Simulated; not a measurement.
Input (PBE0/def2-TZVP):

Input:
```yaml
crystal:
  periodic: [false, false, false]
  atoms:
    - {symbol: Si, position_ang: [0.04723359, -0.02930386, 0.99259502]}
    - {symbol: I, position_ang: [1.12228249, 1.76295077, -0.13286679]}
    - {symbol: I, position_ang: [-1.13475929, -1.75521013, -0.12932812]}
basis:
  gaussian:
    orbitals: def2-TZVP
hamiltonian:
  xc: {name: PBE0}
total_charge: 1
magnetization: {spin_polarized: true, initial_magnetization: 1}
```

Output:

```
Functional definition: PBE0
integrals: 0.06 GiB planned
1104 factors; their error is unknown
mean field: 0.81 GiB planned
mean field evaluation 1: about -24068.5604 eV, gradient 1.4e1 eV
mean field evaluation 2: about -24068.7485 eV, gradient 1.6e1 eV
mean field evaluation 4: about -24069.4971 eV, gradient 1.1e0 eV
mean field evaluation 8: about -24069.5024 eV, gradient 5.6e-2 eV
mean field evaluation 16: about -24070.0880 eV, gradient 4.3e-4 eV
mean field -24070.08799431 eV, -884.5594184994 hartree, gradient 7.7e-6 eV, S^2 0.758916; 0 other end points of the search recorded, 0 dependent functions left out
reference -24070.08801991 eV, -884.5594194400 hartree; 32, 31 occupied and 105, 106 virtual orbitals, 1104 factors
Total energy: -24070.08801991 eV, -884.5594194400 hartree
```
